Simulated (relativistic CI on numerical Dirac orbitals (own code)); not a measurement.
Magnetism of Cm⁶⁺, 5f4, in a crystal field

Calculated by Dirac-Coulomb-Breit CI, orbitals from a KLI potential per configuration, a model potential for QED, valence Slater integrals scaled by 0.8, one configuration in a parametric crystal field (own radial code).

Field parameters in Wybourne normalisation; cubic f-shell fields have B⁴₄ = √(5/14) B⁴₀ and B⁶₄ = −√(7/2) B⁶₀. The field is a parameter set, without covalency.

S is read from ⟨S²⟩ = S(S + 1).

Powder χT (cm³ K mol⁻¹) by Van Vleck's formula, with temperature-independent terms:

```
                                                                                                              Field      2 K      5 K    10 K    20 K    50 K  100 K  200 K  300 K
C2v, B20 = -2880, B22 = 440, B40 = 3870, B42 = 2120, B44 = -560, B60 = -550, B62 = 1950, B64 = 860, B66 = -880 cm⁻¹   0.0894    0.221   0.383   0.502   0.577  0.668    0.8  0.886
                                                              D3h, B20 = -850, B40 = -2350, B60 = 550, B66 = 0 cm⁻¹    0.865    0.868   0.872   0.881   0.899  0.939   1.02   1.06
                                                         D3h, B20 = 4760, B40 = -1880, B60 = -4150, B66 = -950 cm⁻¹   0.0558   0.0852   0.134   0.232   0.498  0.745  0.902   0.96
                                              D4h, B20 = 2200, B40 = 13220, B44 = 4990, B60 = 2190, B64 = 2290 cm⁻¹    0.365    0.369   0.376    0.39   0.431  0.499  0.617  0.704
                                                                                   Oh, B40 = -7720, B60 = 2640 cm⁻¹  0.00257  0.00642  0.0128  0.0257  0.0642  0.128  0.257  0.383
                                                                                  Oh, B40 = -7080, B60 = -1700 cm⁻¹   0.0397   0.0993   0.198   0.366   0.583  0.702  0.799  0.853
```

Task: For D3h, B20 = 4760, B40 = -1880, B60 = -4150, B66 = -950 cm⁻¹: what effective moment follows at 300 K?

Result: μ_eff = √(8χT) = 2.77 μB. The LS value g√(J(J + 1)) of the free ion's 5I_4 level is 2.68 μB. The level holds only 75 % of that term, so intermediate coupling accounts for much of any difference.
